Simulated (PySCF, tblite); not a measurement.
Isomers of C5H12OP2, one GFN2-xTB conformer each. Single-point energies are computed at PBE0/pcSseg-1 (PySCF, gas phase, no added dispersion term), electronic only.

Question: Rank them by PBE0/pcSseg-1 energy, lowest first (kcal/mol).
A. `[CH3:1][C:2](=[O:3])[CH2:4][P:5]([CH3:6])[CH2:7][PH2:8]` with C1–C2–C4–P5 -143°, C2–C4–P5–C6 173°, C4–P5–C7–P8 55°, P5–C7–P8–H 73° and 165°
B. `[CH3:1][P:2]([CH3:3])/[CH:4]=[CH:5]\[P@@H:6]([CH3:7])=[O:8]` with C1–P2–C4–C5 -160°, C4–C5–P6–C7 163°

Answer: B (0.0), A (3.4).

As drawn, the lower has a P=O bond and a C=C bond outside aromatic rings, which the higher lacks; the higher has a C=O bond, which the lower lacks. GFN2-xTB itself gives, in the same order: 0.0, 24.0. Both levels put the same isomer lowest.

Q: Which frontier levels, dipoles and rotational constants go with these structures?

A: 
| SMILES | HOMO (eV, PBE0/pcSseg-1) | LUMO (eV) | dipole (D) | A, B, C (MHz) |
| --- | --- | --- | --- | --- |
| CP(C)/C=C\[P@@H](C)=O | -6.68 | -1.03 | 3.65 | 3013, 818.6, 736.1 |
| CC(=O)CP(C)CP | -6.52 | -0.65 | 3.37 | 1542, 1280, 768.8 |

Q: What happens when harmonic zero-point energies from GFN2-xTB frequencies are added?

A: 
```csv
SMILES,ZPE (kcal/mol),electronic (kcal/mol),with ZPE (kcal/mol)
CP(C)/C=C\[P@@H](C)=O,98.0,0.0,0.0
CC(=O)CP(C)CP,97.5,3.4,3.0
```

The zero-point energies span 0.5 kcal/mol. The order is unchanged.

Wall time of the runs with 20 atoms in the input, where recorded: PBE0/pcSseg-1 NMR shielding in PySCF (2 runs), 39 s each. They ran on one thread of Arm Neoverse V1 (where recorded). Each time covers all that its run computed. Some hosts were shared, so the times are rough.
